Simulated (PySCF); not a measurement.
In2(mu-Cl)2(Me)4 (C4H12Cl2In2), SMILES [CH3][In]([CH3])[Cl].[In]([CH3])([Cl])[CH3] (of the two monomers; the molecule is their bridged dimer), neutral, multiplicity 1.

Geometry optimised at B3LYP-D3(BJ)/def2-SVP. The isomer is the one that the SMILES or the coordinates give; other isomers of the formula were not compared. The def2 effective core potentials stand for the cores of In; spin–orbit coupling is left out.

Method: TDA-PBE0/def2-SVP (PySCF).

Vertical excitations. 

Estimate the UV-visible absorptions. (The exact figures need the calculation; the answer reports its results.)


```tsv
state	energy (eV)	λ (nm)	f	main pairs
S1	6.04	205	0.000	HOMO→LUMO 96 %
S2	6.31	196	0.000	HOMO−1→LUMO 92 %
S3	6.65	187	0.161	HOMO→LUMO+1 68 %, HOMO→LUMO+3 16 %
S4	6.71	185	0.000	HOMO−2→LUMO 97 %
S5	6.79	182	0.000	HOMO→LUMO+2 44 %, HOMO→LUMO+4 36 %, HOMO−1→LUMO+3 20 %
S6	6.88	180	0.151	HOMO→LUMO+3 52 %, HOMO−1→LUMO+4 20 %, HOMO→LUMO+1 20 %
T1	5.39	230	0	HOMO→LUMO+1 66 %, HOMO−1→LUMO+2 25 %
T2	5.45	228	0	HOMO−1→LUMO+1 54 %, HOMO→LUMO+2 34 %
```
Triplets are in the Tamm–Dancoff approximation.
